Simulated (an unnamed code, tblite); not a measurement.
Spin states of cis-NiMe2(NCMe)2 (C₆H₁₂N₂Ni), formally d⁸, each relaxed with r2SCAN-D4/def2-SVP in the unnamed code. Electronic energies in the gas phase.

The xTB rows come from tblite. The name describes the singlet; other states may take another shape.

Singlet geometry:

```xyz
21

Ni   -0.448   -0.129   -0.752
C    -0.767   -1.572   -1.991
H    -0.093   -1.444   -2.860
H    -1.800   -1.598   -2.375
H    -0.541   -2.548   -1.524
C    -1.581    0.920   -1.907
H    -1.547    0.626   -2.968
H    -1.319    1.991   -1.831
H    -2.625    0.799   -1.559
N    -0.286    1.301    0.405
C    -0.254    2.217    1.126
C    -0.246    3.366    2.008
H     0.350    3.161    2.910
H    -1.273    3.618    2.318
H     0.185    4.241    1.497
N     0.680   -1.199    0.242
C     1.422   -1.898    0.809
C     2.350   -2.785    1.480
H     2.778   -2.300    2.371
H     3.175   -3.059    0.803
H     1.840   -3.709    1.796
```

Triplet geometry:

```
atom    x (Å)    y (Å)    z (Å)
 Ni1   0.8939  -0.2231  -0.2783
  C2   2.7346  -0.4914   0.3555
  H3   3.0396   0.2912   1.0727
  H4   3.4374  -0.4442  -0.4985
  H5   2.8772  -1.4717   0.8520
  C6   0.8914   1.6655  -0.9287
  H7   1.4615   2.3139  -0.2424
  H8  -0.1280   2.0751  -1.0527
  H9   1.3959   1.6712  -1.9140
 N10  -0.5792  -0.8493  -1.3990
 C11  -1.3707  -1.0671  -2.2281
 C12  -2.3436  -1.3133  -3.2716
 H13  -3.2584  -1.7530  -2.8453
 H14  -1.9367  -2.0123  -4.0190
 H15  -2.6108  -0.3734  -3.7806
 N16  -0.0297  -0.0562   1.3990
 C17  -0.4379   0.1471   2.4705
 C18  -0.9151   0.4170   3.8104
 H19  -1.9976   0.2300   3.8816
 H20  -0.7246   1.4690   4.0747
 H21  -0.3993  -0.2252   4.5417
```

Run but left out: HF/STO-3G, B2PLYP/def2-TZVP, PBE-QIDH/def2-TZVP (singlet: restricted singlet, unstable in another Hartree–Fock run and untested here); HF/def2-SVP, MP2/def2-SVP (singlet: restricted singlet, unstable towards broken spin symmetry).

Only these spin states were relaxed.

```json
{"level": "GFN1-xTB", "triplet − singlet (kcal/mol)": "39.1", "lowest of these": "singlet", "remarks": "–"}
{"level": "GFN2-xTB", "triplet − singlet (kcal/mol)": "36.8", "lowest of these": "singlet", "remarks": "–"}
{"level": "PBE0-D4/def2-TZVP", "triplet − singlet (kcal/mol)": "18.5", "lowest of these": "singlet", "remarks": "restricted SCF unstable in HF (singlet)"}
```

(1) Estimate the rows for PBE-D4/def2-TZVP, r2SCAN-D4/def2-TZVP.

(2) How do the metal–ligand distances follow the spin state?

## Answers

(1) 
```csv
level,triplet − singlet (kcal/mol),lowest of these,remarks
PBE-D4/def2-TZVP,33.6,singlet,restricted SCF unstable in HF (singlet)
r2SCAN-D4/def2-TZVP,25.4,singlet,restricted SCF unstable in HF (singlet)
```

The xTB methods have no spin-polarisation term.

(2) 
| state | donor atoms | mean metal–ligand distance (Å) | range (Å) | Mulliken spin on the metal (PBE0) |
| --- | --- | --- | --- | --- |
| singlet | 4 | 1.887 | 1.85–1.93 | 0 |
| triplet | 4 | 1.960 | 1.92–2.00 | 1.53 |

⟨S²⟩ at PBE0-D4/def2-TZVP: singlet 0.00 (pure 0.00), triplet 2.02 (pure 2.00).

Wall times with 21 atoms in the input: PBE-D4/def2-TZVP single point in the unnamed code (2 runs), 5.5 to 9 s each on 4 threads; r2SCAN-D4/def2-TZVP single point in the unnamed code (2 runs), 9 to 19 s each on 4 threads; PBE0-D4/def2-TZVP single point in the unnamed code (2 runs), 15 to 27 s each on 4 threads; r2SCAN-D4/def2-SVP relaxation in the unnamed code (2 runs), 35 s to 2.4 min each on 4 threads. They ran on AMD EPYC 7R13. The times give a sense of scale, and aren't a controlled comparison. The hosts were shared with other jobs. The unnamed code was a development build.
